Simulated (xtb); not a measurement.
xtb input (GFN2-xTB):

```bash
xtb mol.xyz --gfn 2 --sp --chrg 1 --uhf 1
```
mol.xyz:
```
2

As    -0.00000000    -0.00000000    -0.04516217
H      0.00000000     0.00000000     1.49035146
```

Output:

```
-----------------------------------------------------------
     |                   =====================                   |
     |                           x T B                           |
     |                   =====================                   |
     |                         S. Grimme                         |
     |          Mulliken Center for Theoretical Chemistry        |
     |                    University of Bonn                     |
      -----------------------------------------------------------

   xtb is free software: you can redistribute it and/or modify it under
   the terms of the GNU Lesser General Public License as published by
   the Free Software Foundation, either version 3 of the License, or
   (at your option) any later version.

   xtb is distributed in the hope that it will be useful,
   but WITHOUT ANY WARRANTY; without even the implied warranty of
   MERCHANTABILITY or FITNESS FOR A PARTICULAR PURPOSE.  See the
   GNU Lesser General Public License for more details.

   Cite this work as:
   * C. Bannwarth, E. Caldeweyher, S. Ehlert, A. Hansen, P. Pracht,
     J. Seibert, S. Spicher, S. Grimme, WIREs Comput. Mol. Sci., 2020, 11,
     e01493. DOI: 10.1002/wcms.1493

   for GFN2-xTB:
   * C. Bannwarth, S. Ehlert and S. Grimme., J. Chem. Theory Comput., 2019,
     15, 1652-1671. DOI: 10.1021/acs.jctc.8b01176
   for GFN1-xTB:
   * S. Grimme, C. Bannwarth, P. Shushkov, J. Chem. Theory Comput., 2017,
     13, 1989-2009. DOI: 10.1021/acs.jctc.7b00118
   for GFN0-xTB:
   * P. Pracht, E. Caldeweyher, S. Ehlert, S. Grimme, ChemRxiv, 2019, preprint.
     DOI: 10.26434/chemrxiv.8326202.v1
   for GFN-FF:
   * S. Spicher and S. Grimme, Angew. Chem. Int. Ed., 2020, 59, 15665-15673.
     DOI: 10.1002/anie.202004239

   for ALPB and GBSA implicit solvation:
   * S. Ehlert, M. Stahn, S. Spicher, S. Grimme, J. Chem. Theory Comput.,
     2021, 17, 4250-4261. DOI: 10.1021/acs.jctc.1c00471

   for ddCOSMO and CPCM-X implicit solvation:
   * M. Stahn, S. Ehlert, S. Grimme, J. Phys. Chem. A,
     2023, XX, XXXX-XXXX. DOI: 10.1021/acs.jpca.3c04382

   for DFT-D4:
   * E. Caldeweyher, C. Bannwarth and S. Grimme, J. Chem. Phys., 2017,
     147, 034112. DOI: 10.1063/1.4993215
   * E. Caldeweyher, S. Ehlert, A. Hansen, H. Neugebauer, S. Spicher,
     C. Bannwarth and S. Grimme, J. Chem. Phys., 2019, 150, 154122.
     DOI: 10.1063/1.5090222
   * E. Caldeweyher, J.-M. Mewes, S. Ehlert and S. Grimme, Phys. Chem. Chem. Phys.
     2020, 22, 8499-8512. DOI: 10.1039/D0CP00502A

   for sTDA-xTB:
   * S. Grimme and C. Bannwarth, J. Chem. Phys., 2016, 145, 054103.
     DOI: 10.1063/1.4959605

   in the mass-spec context:
   * V. Asgeirsson, C. Bauer and S. Grimme, Chem. Sci., 2017, 8, 4879.
     DOI: 10.1039/c7sc00601b
   * J. Koopman and S. Grimme, ACS Omega 2019, 4, 12, 15120-15133.
     DOI: 10.1021/acsomega.9b02011

   for metadynamics refer to:
   * S. Grimme, J. Chem. Theory Comput., 2019, 155, 2847-2862
     DOI: 10.1021/acs.jctc.9b00143

   for SPH calculations refer to:
   * S. Spicher and S. Grimme, J. Chem. Theory Comput., 2021, 17, 1701-1714
     DOI: 10.1021/acs.jctc.0c01306

   for ONIOM refer to:
   * C. Plett, A. Katbashev, S. Ehlert, S. Grimme, M. Bursch,
     Phys. Chem. Chem. Phys., 2023, 25, 17860-17868. DOI: 10.1039/D3CP02178E

   for DIPRO refer to:
   * J. Kohn, N. Gildemeister, S. Grimme, D. Fazzi, A. Hansen,
     J. Chem. Phys., 2023, just accepted.

   for PTB refer to:
   * S. Grimme, M. Mueller, A. Hansen, J. Chem. Phys., 2023, 158, 124111.
     DOI: 10.1063/5.0137838

   with help from (in alphabetical order)
   P. Atkinson, C. Bannwarth, F. Bohle, G. Brandenburg, E. Caldeweyher
   M. Checinski, S. Dohm, S. Ehlert, S. Ehrlich, I. Gerasimov, C. Hölzer
   A. Katbashev, J. Kohn, J. Koopman, C. Lavigne, S. Lehtola, F. März, M. Müller,
   F. Musil, H. Neugebauer, J. Pisarek, C. Plett, P. Pracht, F. Pultar,
   J. Seibert, P. Shushkov, S. Spicher, M. Stahn, M. Steiner, T. Strunk,
   J. Stückrath, T. Rose, and J. Unsleber

   ID    Z sym.   atoms
    1   33 As     1
    2    1 H      2

           -------------------------------------------------
          |                Calculation Setup                |
           -------------------------------------------------

           -------------------------------------------------
          |                 G F N 2 - x T B                 |
           -------------------------------------------------

        Reference                      10.1021/acs.jctc.8b01176
      * Hamiltonian:
        H0-scaling (s, p, d)           1.850000    2.230000    2.230000
        zeta-weighting                 0.500000
      * Dispersion:
        s8                             2.700000
        a1                             0.520000
        a2                             5.000000
        s9                             5.000000
      * Repulsion:
        kExp                           1.500000    1.000000
        rExp                           1.000000
      * Coulomb:
        alpha                          2.000000
        third order                    shell-resolved
        anisotropic                    true
        a3                             3.000000
        a5                             4.000000
        cn-shift                       1.200000
        cn-exp                         4.000000
        max-rad                        5.000000

          ...................................................
          :                      SETUP                      :
          :.................................................:
          :  # basis functions                  11          :
          :  # atomic orbitals                  10          :
          :  # shells                            4          :
          :  # electrons                         5          :
          :  max. iterations                   250          :
          :  Hamiltonian                  GFN2-xTB          :
          :  restarted?                      false          :
          :  GBSA solvation                  false          :
          :  PC potential                    false          :
          :  electronic temp.          300.0000000     K    :
          :  accuracy                    1.0000000          :
          :  -> integral cutoff          0.2500000E+02      :
          :  -> integral neglect         0.1000000E-07      :
          :  -> SCF convergence          0.1000000E-05 Eh   :
          :  -> wf. convergence          0.1000000E-03 e    :
          :  Broyden damping             0.4000000          :
          :  net charge                          1          :
          :  unpaired electrons                  1          :
          ...................................................

 iter      E             dE          RMSdq      gap      omega  full diag
   1     -2.2881268 -0.228813E+01  0.218E+01    0.00       0.0  T
   2     -2.2924243 -0.429758E-02  0.140E+01    0.00       1.0  T
   3     -2.2918006  0.623745E-03  0.142E+00    0.00       1.0  T
   4     -2.2924758 -0.675235E-03  0.179E+00    0.00       1.0  T
   5     -2.2931440 -0.668136E-03  0.724E-01    0.00       1.0  T
   6     -2.2932767 -0.132707E-03  0.188E-01    0.00       1.0  T
   7     -2.2932836 -0.691573E-05  0.534E-03    0.00      13.2  T
   8     -2.2932836 -0.122071E-08  0.707E-03    0.00      10.0  T
   9     -2.2932836 -0.155201E-07  0.201E-04    0.00     351.0  T
  10     -2.2932836 -0.190994E-10  0.171E-05    0.00    4133.1  T

   *** convergence criteria satisfied after 10 iterations ***

         #    Occupation            Energy/Eh            Energy/eV
      -------------------------------------------------------------
         1        2.0000           -0.9841989             -26.7814
         2        2.0000           -0.7575284             -20.6134
         3        0.5000           -0.6865373             -18.6816 (HOMO)
         4        0.5000           -0.6865373             -18.6816 (LUMO)
         5                         -0.4299123             -11.6985
         6                         -0.2560945              -6.9687
         7                         -0.2560945              -6.9687
         8                         -0.2554849              -6.9521
       ...                                ...                  ...
        10                          0.2718893               7.3985
      -------------------------------------------------------------
                  HL-Gap            0.0000000 Eh            0.0000 eV
             Fermi-level           -0.7042851 Eh          -19.1646 eV

 SCC (total)                   0 d,  0 h,  0 min,  0.002 sec
 SCC setup                      ...        0 min,  0.000 sec (  4.963%)
 Dispersion                     ...        0 min,  0.000 sec (  1.253%)
 classical contributions        ...        0 min,  0.000 sec (  1.222%)
 integral evaluation            ...        0 min,  0.000 sec ( 12.021%)
 iterations                     ...        0 min,  0.001 sec ( 64.557%)
 molecular gradient             ...        0 min,  0.000 sec (  8.810%)
 printout                       ...        0 min,  0.000 sec (  6.389%)

         :::::::::::::::::::::::::::::::::::::::::::::::::::::
         ::                     SUMMARY                     ::
         :::::::::::::::::::::::::::::::::::::::::::::::::::::
         :: total energy              -2.289269841645 Eh    ::
         :: gradient norm              0.009521428233 Eh/a0 ::
         :: HOMO-LUMO gap              0.000000000000 eV    ::
         ::.................................................::
         :: SCC energy                -2.293283607587 Eh    ::
         :: -> isotropic ES            0.140597268392 Eh    ::
         :: -> anisotropic ES         -0.003014783590 Eh    ::
         :: -> anisotropic XC          0.001883371696 Eh    ::
         :: -> dispersion             -0.000136684566 Eh    ::
         :: repulsion energy           0.004013765942 Eh    ::
         :: add. restraining           0.000000000000 Eh    ::
         :: total charge               1.000000000000 e     ::
         :::::::::::::::::::::::::::::::::::::::::::::::::::::

           -------------------------------------------------
          |                Property Printout                |
           -------------------------------------------------

    * Orbital Energies and Occupations

         #    Occupation            Energy/Eh            Energy/eV
      -------------------------------------------------------------
         1        2.0000           -0.9841989             -26.7814
         2        2.0000           -0.7575284             -20.6134
         3        0.5000           -0.6865373             -18.6816 (HOMO)
         4        0.5000           -0.6865373             -18.6816 (LUMO)
         5                         -0.4299123             -11.6985
         6                         -0.2560945              -6.9687
         7                         -0.2560945              -6.9687
         8                         -0.2554849              -6.9521
         9                         -0.2554849              -6.9521
        10                          0.2718893               7.3985
      -------------------------------------------------------------
                  HL-Gap            0.0000000 Eh            0.0000 eV
             Fermi-level           -0.7042851 Eh          -19.1646 eV

     #   Z          covCN         q      C6AA      α(0)
     1  33 As       0.967     0.755   224.650    28.442
     2   1 H        0.967     0.245     0.896     1.479

 Mol. C6AA /au·bohr⁶  :        253.518180
 Mol. C8AA /au·bohr⁸  :      18167.480508
 Mol. α(0) /au        :         29.921448

Wiberg/Mayer (AO) data.
largest (>0.10) Wiberg bond orders for each atom

 ---------------------------------------------------------------------------
Note: The following floating-point exceptions are signalling: IEEE_DENORMAL
normal termination of xtb
     #   Z sym  total        # sym  WBO       # sym  WBO       # sym  WBO
 ---------------------------------------------------------------------------
     1  33 As   0.940 --     2 H    0.940
     2   1 H    0.940 --     1 As   0.940
 ---------------------------------------------------------------------------

Topologies differ in total number of bonds
Writing topology from bond orders to xtbtopo.mol

molecular dipole:
                 x           y           z       tot (Debye)
 q only:        0.000       0.000       0.624
   full:        0.000       0.000       0.717       1.823
molecular quadrupole (traceless):
                xx          xy          yy          xz          yz          zz
 q only:       -0.973       0.000      -0.973       0.000       0.000       1.946
  q+dip:       -1.248       0.000      -1.248       0.000       0.000       2.496
   full:       -0.067      -0.000      -0.067       0.000       0.000       0.133

           -------------------------------------------------
          | TOTAL ENERGY               -2.289269841645 Eh   |
          | GRADIENT NORM               0.009521428233 Eh/α |
          | HOMO-LUMO GAP               0.000000000000 eV   |
           -------------------------------------------------

------------------------------------------------------------------------
------------------------------------------------------------------------
 total:
 SCF:
```
